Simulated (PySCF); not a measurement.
Atoms are numbered as in `[CH2:1]=[C:2]1[CH:3]=[C:4]1[CH2:5][CH2:6][CH3:7]` (H(Xn): hydrogen on atom n). Ha(C1) is cis to C3; Hb(C1) is trans to C3.

PySCF calculation with J couplings at B3LYP/pcJ-1 (without the spin–dipole term), coordinates at the PBE0-D3(BJ)/def2-SVP level and NMR shieldings at CAM-B3LYP/pcSseg-1/GIAO; no relativistic terms, one conformer, fast rotation and ring inversion assumed for equivalent nuclei, gas phase.

Task: Predict the 2D correlation tables (HSQC, COSY, HMBC).

Result: 

HSQC (one-bond C–H):
```csv
δH,δC,"1J(C,H) (Hz)"
7.58 (H(C3)),132.8 (C3),233
3.72 (Hb(C1)),62.2 (C1),174
3.68 (Ha(C1)),62.2 (C1),175
2.27 (H(C5)),30.1 (C5),132
1.61 (H(C6)),22.5 (C6),132
1.13 (H(C7)),15.5 (C7),132
```

COSY cross peaks (|J| ≥ 2 Hz):
```csv
δH,δH,abs. J (Hz),bonds
7.58 (H(C3)),3.68 (Ha(C1)),3.2,4
7.58 (H(C3)),2.27 (H(C5)),2.8,4
2.27 (H(C5)),1.61 (H(C6)),7.9,3
1.61 (H(C6)),1.13 (H(C7)),8.3,3
```

HMBC (two and three bonds, |J| ≥ 2.5 Hz):
```csv
δH,δC [abs. J in Hz]
3.72 (Hb(C1)),"157.0 (C4) [5.5], 132.8 (C3) [13.4]"
3.68 (Ha(C1)),"157.0 (C4) [12.2], 132.8 (C3) [6.4]"
2.27 (H(C5)),"157.0 (C4) [9.6], 132.8 (C3) [7.2], 22.5 (C6) [3.3], 15.5 (C7) [2.6]"
1.61 (H(C6)),"157.0 (C4) [2.8], 30.1 (C5) [4.0], 15.5 (C7) [3.5]"
1.13 (H(C7)),"30.1 (C5) [6.7], 22.5 (C6) [3.5]"
```

δ = σ(ref) − σ, references computed at the same level: 1H (σ = 31.33 ppm), 13C (σ = 182.45 ppm) against TMS.

Short H···H contacts in this conformer between protons four or more bonds apart (candidates for NOE cross peaks, intensity ∝ r⁻⁶): H(C5)···H(C7) 2.61 Å.

Unscaled 3J(H,H) at this level run about 10 % above measured values. Shifts are as computed, not scaled to solution data. Of 1211 compounds with measured shifts, 218 miss one by over three times the rms of a fit or turn the order of signals round; such compounds aren't used in these exercises. Vicinal H,H couplings across rotating CH2–CH2 and CH–CH2 bonds are estimated from the computed gauche and anti values for equal rotamer populations, (2 J gauche + J anti)/3.

Wall-clock times with 17 atoms in the input: CAM-B3LYP/pcSseg-1 NMR shielding, 30 s; B3LYP/pcJ-1 indirect spin-spin coupling, 83 s. They ran on one thread (processor not recorded). Each time covers all that its run computed.
